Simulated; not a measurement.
Program: an electronic-structure code.

Input file:

```yaml
crystal:
  lattice:
    - [5.048742, 0.0, 0.0]
    - [0.0, 5.048742, 0.0]
    - [0.0, 0.0, 17.800934]
  atoms:
    - { symbol: H, position: [0.4277868, 0.0, 0.0561768] }
    - { symbol: H, position: [0.0722132, 0.0, 0.0561768] }
    - { symbol: H, position: [0.9277868, 0.0, 0.0561768] }
    - { symbol: H, position: [0.5722132, 0.0, 0.0561768] }
    - { symbol: H, position: [0.4277868, 0.5, 0.0561768] }
    - { symbol: H, position: [0.0722132, 0.5, 0.0561768] }
    - { symbol: H, position: [0.9277868, 0.5, 0.0561768] }
    - { symbol: H, position: [0.5722132, 0.5, 0.0561768] }
    - { symbol: C, position: [0.25, 0.0, 0.0918323] }
    - { symbol: C, position: [0.75, 0.0, 0.0918323] }
    - { symbol: C, position: [0.25, 0.5, 0.0918323] }
    - { symbol: C, position: [0.75, 0.5, 0.0918323] }
    - { symbol: C, position: [0.25, 0.25, 0.1419701] }
    - { symbol: C, position: [0.75, 0.25, 0.1419701] }
    - { symbol: C, position: [0.25, 0.75, 0.1419701] }
    - { symbol: C, position: [0.75, 0.75, 0.1419701] }
    - { symbol: C, position: [-7.14e-06, 0.2501413, 0.18838198] }
    - { symbol: C, position: [0.50000498, 0.25013759, 0.18838151] }
    - { symbol: C, position: [-4.338e-05, 0.74996526, 0.1963578] }
    - { symbol: C, position: [0.50004692, 0.74996589, 0.19635575] }
    - { symbol: C, position: [0.00133138, 0.01311466, 0.24398783] }
    - { symbol: C, position: [0.49867629, 0.01311787, 0.24398545] }
    - { symbol: C, position: [-0.00137792, 0.48683408, 0.24392856] }
    - { symbol: C, position: [0.50138917, 0.4868333, 0.24392871] }
    - { symbol: C, position: [0.2500052, 0.09421775, 0.28330328] }
    - { symbol: C, position: [0.74999421, 0.09497386, 0.28940543] }
    - { symbol: C, position: [0.25001692, 0.40571356, 0.28935999] }
    - { symbol: C, position: [0.75000375, 0.40629687, 0.28358996] }
    - { symbol: Cl, position: [0.74996481, -0.02111437, 0.38481518] }
    - { symbol: Cl, position: [0.25001067, 0.51894674, 0.38459826] }
    - { symbol: Cl, position: [0.75135376, 0.47780164, 0.55134567] }
    - { symbol: H, position: [0.75154929, 0.34458102, 0.48904693] }
basis:
  ecutwfc: 420.0
kpoints:
  mp_grid: { grid: [2, 2, 1] }
hamiltonian:
  xc: pbe
  pseudopotentials: { kind: paw, paw: { folder: soft_1 } }
scf:
  occupations: { method: gaussian, width: 0.05 }
  lower_state_search: "off"
  max_iter: 53
neb:
  images: 3
  f_tol: 0.4
  max_iterations: 8
  order_check: false
  constraints: [{ sites: [0, 1, 2, 3, 4, 5, 6, 7, 8, 9, 10, 11, 12, 13, 14, 15] }]
  final_atoms:
    - { symbol: H, position: [0.42778688, 0.0, 0.05617683] }
    - { symbol: H, position: [0.07221316, 0.0, 0.05617683] }
    - { symbol: H, position: [0.92778692, 0.0, 0.05617683] }
    - { symbol: H, position: [0.5722132, 0.0, 0.05617683] }
    - { symbol: H, position: [0.42778688, 0.50000004, 0.05617683] }
    - { symbol: H, position: [0.07221316, 0.50000004, 0.05617683] }
    - { symbol: H, position: [0.92778692, 0.50000004, 0.05617683] }
    - { symbol: H, position: [0.5722132, 0.50000004, 0.05617683] }
    - { symbol: C, position: [0.25000002, 0.0, 0.09183226] }
    - { symbol: C, position: [0.75000006, 0.0, 0.09183226] }
    - { symbol: C, position: [0.25000002, 0.50000004, 0.09183226] }
    - { symbol: C, position: [0.75000006, 0.50000004, 0.09183226] }
    - { symbol: C, position: [0.25000002, 0.25000002, 0.14197008] }
    - { symbol: C, position: [0.75000006, 0.25000002, 0.14197008] }
    - { symbol: C, position: [0.25000002, 0.75000006, 0.14197008] }
    - { symbol: C, position: [0.75000006, 0.75000006, 0.14197008] }
    - { symbol: C, position: [-0.00575088, 0.24697602, 0.18803929] }
    - { symbol: C, position: [0.50575391, 0.25297772, 0.18802485] }
    - { symbol: C, position: [-0.0003749, 0.74796765, 0.19693411] }
    - { symbol: C, position: [0.50037168, 0.7520798, 0.19692947] }
    - { symbol: C, position: [-0.00405291, 0.01148218, 0.24602111] }
    - { symbol: C, position: [0.50007616, 0.01941382, 0.24256862] }
    - { symbol: C, position: [-6.0e-06, 0.48061936, 0.24258184] }
    - { symbol: C, position: [0.50404389, 0.48858691, 0.24602341] }
    - { symbol: C, position: [0.24950205, 0.11296288, 0.2809743] }
    - { symbol: C, position: [0.73977484, 0.08919708, 0.29097395] }
    - { symbol: C, position: [0.25059563, 0.38716248, 0.28104912] }
    - { symbol: C, position: [0.76001527, 0.41057624, 0.29085964] }
    - { symbol: Cl, position: [0.64704451, -0.00153796, 0.38461899] }
    - { symbol: Cl, position: [0.36258984, 0.51685317, 0.53915126] }
    - { symbol: Cl, position: [0.85714713, 0.50128045, 0.38458627] }
```

Launched with:

```bash
$ dft run input.yaml --threads 1 --pin off --max-ram 3072MiB --backend cpu --events-out ev --progress --plain --runs-dir out
```

Q: Does this input run?

A: The program refused the input.

```
Error: invalid value for `neb.final_atoms`: lists 31 atoms but crystal.atoms has 32 — the final endpoint must contain the same atoms in the same order
```

The PBE path search behind this (32 atoms in its input) lasted 0.03 s of wall time on one thread of Arm Neoverse V1. The host was shared, and the program was a development build.
